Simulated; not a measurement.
All-electron atom: Mt I in [Rn] 5f14 6d7 7s2 (a chosen configuration; the ground configuration is not known). Calculated with a radial shooting solver on a logarithmic mesh with Libxc functionals: scalar-relativistic Kohn-Sham, r2SCAN, spin-polarised, spherical densities, finite nucleus; open shells are filled with parallel spins first (spin-orbit coupling, left out, can overturn this in heavy ions); meta-GGA in the generalised Kohn-Sham scheme; Fermi nuclear charge, rms radius 6.02 fm (estimated from 0.836 A^(1/3) + 0.57 fm).

Unscreened Slater integrals over Kohn-Sham orbitals (hartree). They are taken over the spin-up orbitals.

\begin{tabular}{lr}
integral & value \\ \hline
F0(6d,6d) & 0.46634 \\
F2(6d,6d) & 0.24286 \\
F4(6d,6d) & 0.16057 \\
F0(6d,7s) & 0.38541 \\
G2(6d,7s) & 0.14049 \\
F0(6d,5f) & 0.59372 \\
F2(6d,5f) & 0.16819 \\
F4(6d,5f) & 0.082412 \\
G1(6d,5f) & 0.059911 \\
G3(6d,5f) & 0.052214 \\
G5(6d,5f) & 0.041623 \\
F0(7s,7s) & 0.34386 \\
F0(7s,5f) & 0.44199 \\
G3(7s,5f) & 0.018767 \\
F0(5f,5f) & 1.1640 \\
F2(5f,5f) & 0.59073 \\
F4(5f,5f) & 0.39257 \\
F6(5f,5f) & 0.29121 \\
\end{tabular}

Derived for the open shells (J is the average intra-shell exchange parameter used in DFT+U). 6d: Racah B = F2/49 - 5 F4/441 = 0.003136 hartree, C = 35 F4/441 = 0.01274 hartree, C/B = 4.06, F4/F2 = 0.661, J = (F2 + F4)/14 = 0.02882 hartree.

Cost: the calculation behind this took 0.51 s of wall time on one thread (processor not recorded).
